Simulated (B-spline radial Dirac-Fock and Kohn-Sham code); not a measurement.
**Internal conversion coefficients of Ts at 29.8 keV**

Z = 117 (tennessine), transition energy 29.8 keV. Level of theory: a Dirac-Hartree-Slater potential of the neutral atom with a Latter tail (no hole, which puts coefficients of high multipoles low close above an edge), finite nucleus with surface currents; a radial finite-basis atomic code. The K shell is not open to conversion at this energy. Subshells that would emit electrons below 1 keV are left out.

| subshell | electron energy (keV) | E3 | M1 | M3 | M4 | M5 |
| --- | --- | --- | --- | --- | --- | --- |
| M1 | 17.50 | 6050 | 399 | 966000 | 1.84e+07 | 2.80e+08 |
| M2 | 17.98 | 429000 | 97.4 | 32900 | 477000 | 6.47e+06 |
| M3 | 21.44 | 198000 | 0.689 | 6.69e+06 | 5.62e+08 | 2.36e+10 |
| M4 | 22.25 | 40500 | 0.116 | 76400 | 5.33e+06 | 2.31e+08 |
| M5 | 22.81 | 96800 | 0.0484 | 191000 | 1.90e+08 | 2.98e+10 |
| total |  | 1.16e+06 | 706 | 1.17e+07 | 1.19e+09 | 8.82e+10 |

Task: For a pure M4 transition, what fraction of decays emits a photon?

Result: 1/(1 + α) = 8.40e-10 with the total α = 1.19e+09; the total includes the outer subshells that are not listed.

Values without a named source are computed, but for edge energies of neutral atoms, which are taken from tables.
